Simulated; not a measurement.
Results of a calculation; reference values are marked as such.
Problem. Coulomb parameter of the 5f shell of the neptunium ion Np3+ in the model configuration [Rn] 5f3 7p1, as a second difference U = [E(n + 0.5) + E(n - 0.5) - 2 E(n)] / (0.5)^2 with all orbitals relaxed. "Bare": the charge of the atom changes with n. "Screened": the 7p shell takes up the change at fixed total charge, which measures U(5f,5f) + U(7p,7p) - 2 U(5f,7p). Code: a radial shooting solver on a logarithmic mesh with Libxc functionals. Model: Dirac Kohn-Sham, PBE, spin-unpolarised, spherical densities, finite nucleus; open shells are shared between the two j in proportion to 2j + 1; Fermi nuclear charge, rms radius 5.7436 fm. Estimate both.

Solution. U(bare) = 14.244 eV, U(screened by 7p) = 4.984 eV.

Time and hardware: 5 timed runs behind this took 0.19 to 0.2 s of wall time each (median 0.2 s), on one thread (processor not recorded).
